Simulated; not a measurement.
A nudged elastic band was laid between two geometries of CH5FGe + H2 (10 atoms, charge 0, multiplicity 1).

Computed with an electronic-structure code, RKS PBE-D4/def2-mTZVP.

```yaml
movable_images: 9
climbing_image: yes
spring: 5.0 eV/Å²
optimiser: quadratic models (default)
start_path: through a guess of the saddle point
force_threshold: 0.05 eV/Å
iteration_limit: 60
end_points: relaxed
```

Initial state:

```xyz
10
Properties=species:S:1:pos:R:3
Ge 0.433 -0.171 0.182
C 0.408 -0.101 2.135
H -0.610 -0.275 2.506
H 1.073 -0.866 2.560
H 0.744 0.886 2.481
H 1.823 0.144 -0.431
F -0.634 1.137 -0.379
H -0.167 -1.475 -0.403
H -2.850 0.826 0.896
H -3.386 0.574 1.359
```

Final state:

```xyz
10
Properties=species:S:1:pos:R:3
Ge -0.385 0.292 -0.695
C -0.249 -0.171 2.967
H -0.393 -0.483 4.008
H 0.220 -0.991 2.408
H 0.399 0.713 2.939
H 0.868 0.975 -0.103
F -0.331 0.587 -2.441
H -0.365 -1.243 -0.516
H -1.701 0.928 -0.192
H -1.227 0.072 2.528
```

Task: Which bonds break or form, and what moves?

Result: Bonds broken: Ge1–C2, H9–H10. Bonds formed: Ge1–H9, C2–H10. CH5FGe + H2 becomes CH4 + FGeH3.

Task: Give the energies along the band, and the barrier.

Result: It converged. The highest image is number 5 of 0 to 10, 277.6 kJ/mol above the first end and 307.1 kJ/mol above the last; the last end lies 29.5 kJ/mol below the first. Neighbouring images differ by up to 2.1 eV, so the band resolves the path poorly. A vibrational analysis at the climbing image gives one clearly imaginary mode, 1488i cm⁻¹: a first-order saddle point. The orbitals stay closed-shell, which can raise the energy where a bond breaks towards radicals; this wasn't checked here.

| image | path coordinate (Å) | energy (kJ/mol) | Ge1–C2 (Å) | H9–H10 (Å) | Ge1–H9 (Å) |
| --- | --- | --- | --- | --- | --- |
| 0 | 0.00 | 0.0 | 1.95 | 0.75 | 3.51 |
| 1 | 0.93 | 0.0 | 1.95 | 0.75 | 3.62 |
| 2 | 1.87 | 1.7 | 1.96 | 0.75 | 3.37 |
| 3 | 2.80 | 25.6 | 1.97 | 0.75 | 2.90 |
| 4 | 3.73 | 108.0 | 2.03 | 0.76 | 2.38 |
| 5 | 4.66 | 277.6 | 2.27 | 1.02 | 1.82 |
| 6 | 5.36 | 74.5 | 2.62 | 1.53 | 1.59 |
| 7 | 6.05 | -10.9 | 3.07 | 1.92 | 1.55 |
| 8 | 6.74 | -27.3 | 3.47 | 2.39 | 1.55 |
| 9 | 7.43 | -29.2 | 3.69 | 2.76 | 1.55 |
| 10 | 8.12 | -29.5 | 3.69 | 2.89 | 1.55 |

Task: What is the geometry of the highest image?

Result: 
```xyz
10
Properties=species:S:1:pos:R:3
Ge -0.238 0.064 0.056
C -0.053 -0.196 2.307
H -0.864 -0.724 2.835
H 0.809 -0.880 2.280
H 0.251 0.687 2.890
H 1.110 0.803 0.020
F -0.900 0.658 -1.527
H -0.592 -1.425 -0.103
H -1.613 1.071 0.703
H -1.075 0.621 1.443
```

Run time: 4.8 min on 2 threads of Arm Neoverse V2, with other jobs on the host, peak memory 0.17 GiB.
